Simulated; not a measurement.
AlMe2(NH2) (C₂H₈AlN), relaxed as a singlet with RKS PBE0-D4/def2-SVP, starting from the GFN2-xTB geometry. Force threshold 0.02 eV/Å.

Start:

```xyz
12

Al    0.176    0.002   -0.037
C    -0.654   -1.719    0.534
C    -0.845    1.706   -0.211
N     1.917    0.017   -0.414
H    -0.032   -2.236    1.271
H    -0.777   -2.413   -0.302
H    -1.643   -1.588    0.982
H    -0.594    2.226   -1.140
H    -0.621    2.405    0.600
H    -1.929    1.557   -0.208
H     2.552   -0.767   -0.326
H     2.449    0.810   -0.749
```

**Question.** Estimate the energy that the relaxation releases and the steps that it takes.

**Answer.** 0.05 eV, in 24 steps; 34 s on 2 threads of Intel Xeon 6975P-C on a shared host. The force fell under the threshold at step 9, but the optimiser went on and released 0.007 eV more. No frequencies were taken in this run, so the end may be a saddle point.

**Question.** Does the start keep its bonding and symmetry?

**Answer.** By distances, no bond broke or formed. The bond that changes most is Al1–C2, from 1.99 to 1.96 Å (atoms count from 1). Point group C2 at the start, C2v at the end, both within 0.05 Å; within 0.015 Å the end is C2.

**Question.** Predict the relaxed structure.

**Answer.** 
```xyz
12

Al    0.185    0.002   -0.041
C    -0.617   -1.655    0.630
C    -0.850    1.642   -0.314
N     1.924    0.017   -0.414
H     0.109   -2.477    0.732
H    -1.423   -2.005   -0.039
H    -1.084   -1.499    1.618
H    -0.244    2.476   -0.704
H    -1.312    1.982    0.629
H    -1.680    1.475   -1.021
H     2.551   -0.773   -0.311
H     2.441    0.816   -0.764
```
Bond lengths: 2 × Al–C 1.96 Å; 1 × Al–N 1.78 Å; 6 × C–H 1.10 Å; 2 × H–N 1.01 Å.
